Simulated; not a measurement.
The numbers below are computed, except where a source is named.
Bk XXXIII, configuration [Kr] 4d10 4f14 5s2 5p3.

Code: a radial shooting solver on a logarithmic mesh with Libxc functionals. Model: non-relativistic Kohn-Sham, LDA (Slater exchange, Perdew-Wang correlation), spin-unpolarised, spherical densities, point nucleus; relativity is left out, which matters for an element this heavy.

Energy parts (hartree):
part                       energy
total                 -28638.8314
kinetic                28632.7916
electron-nucleus      -65610.2496
Hartree                 8763.8658
exchange-correlation    -425.2392

Orbitals (lengths in bohr, moments of r in powers of bohr; <r^-3> diverges for s and p1/2; r(90%) holds 90 % of the orbital's charge):
orbital  occ.  eigenvalue (hartree)      <r>  <r^-3>  r(90%)      <r^2>
1s          2             -4153.861  0.01559       -  0.0277  0.0003246
2s          2             -757.1613  0.06509       -  0.0996   0.004961
2p          6             -735.2258  0.05484   33200  0.0883   0.003636
3s          2             -219.3514   0.1612       -   0.234    0.02957
3p          6             -208.4801   0.1526    7630   0.227    0.02688
3d         10             -188.1501   0.1318    1398   0.203    0.02020
4s          2             -80.85551   0.3377       -   0.479     0.1280
4p          6             -75.72144   0.3355    2074   0.481     0.1272
4d         10             -66.12719   0.3281   354.2   0.481     0.1232
4f         14             -52.79974   0.3077   95.50   0.468     0.1090
5s          2             -40.11244   0.6280       -   0.871     0.4384
5p          3             -37.82748   0.6382   689.8   0.890     0.4543

The highest occupied level is 5p at -1029.3 eV. The electron density at the nucleus is 6.595e+05 e/bohr^3. The density falls to 0.001 e/bohr^3 at r = 1.40 bohr.

The calculation behind this took 0.11 s (wall time) on one thread (processor not recorded).
